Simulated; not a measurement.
Calculated with an electronic-structure code (gas phase, PBE0-D4/def2-TZVP geometries, no zero-point term in ΔE). CCSD(T)/CBS is the MP2 limit (def2-TZVPP, def2-QZVPP) plus CCSD(T) − MP2 in def2-TZVPP, frozen cores. This one scheme is used for every species. Functionals use def2-TZVPP. B3LYP here is the variant with VWN-RPA as its local correlation; programs differ in this. def2 core potentials past Kr. For Sn outer-core shells are correlated without core-valence functions, which leaves a few kJ/mol of doubt a bond. Each species was taken in one conformer, which may not be the lowest.

Reaction (cleavage of the Si–Sn bond): `[CH3][SnH2][SiH2]F` + H–F → `F[SiH2]F` + `[CH3][SnH3]`

```csv
level,ΔE (eV)
r2SCAN-D4,-1.43
B3LYP-D4,-1.40
ωB97M-V,-1.46
B2PLYP,-1.50
PBE,-1.25
B3LYP,-1.48
HF/def2-TZVPP,-1.72
MP2/def2-QZVPP,-1.41
```

(1) What does CCSD(T)/CBS give? (An estimate is asked.)

Largest T1 diagnostic among the species: 0.012.

Results:

(1) The program gave: -1.37 eV. The listed levels differ from it by -0.06, -0.03, -0.09, -0.13, 0.12, -0.11, -0.35, -0.04 eV.

The D4 term adds +0.08 eV with B3LYP and +0.05 eV with PBE0; it sums over pairs of atoms, weighted by their polarisabilities, and B3LYP, whose exchange is more repulsive, gets the larger term. From PBE to PBE0 (25 % exact exchange), in def2-TZVPP and without D4, ΔE moves by −0.05 eV. In def2-TZVPP, CCSD(T) changes the Hartree–Fock value by +0.28 eV (the triples alone add +0.04 eV) and MP2 changes it by +0.28 eV.

CCSD(T)/CBS has its own doubt, a few kJ/mol and more with outer-core shells, so smaller differences from it don't rank the levels.

Wall times of runs on species here (2 to 11 atoms): PBE0-D4/def2-TZVPP single point (4 runs), 0.15 to 3.2 s each; B97M-V/def2-TZVPP single point (3 runs), 0.45 to 2.5 s each; PBE0-D4/def2-TZVP vibrational analysis (3 runs), 1.2 to 30 s each; MP2/def2-QZVPP single point (2 runs), 4.7 to 22 s each. They ran on 2 to 4 threads of Arm Neoverse V2 (where recorded). Some hosts were shared, so the times are rough. The program was a development build.
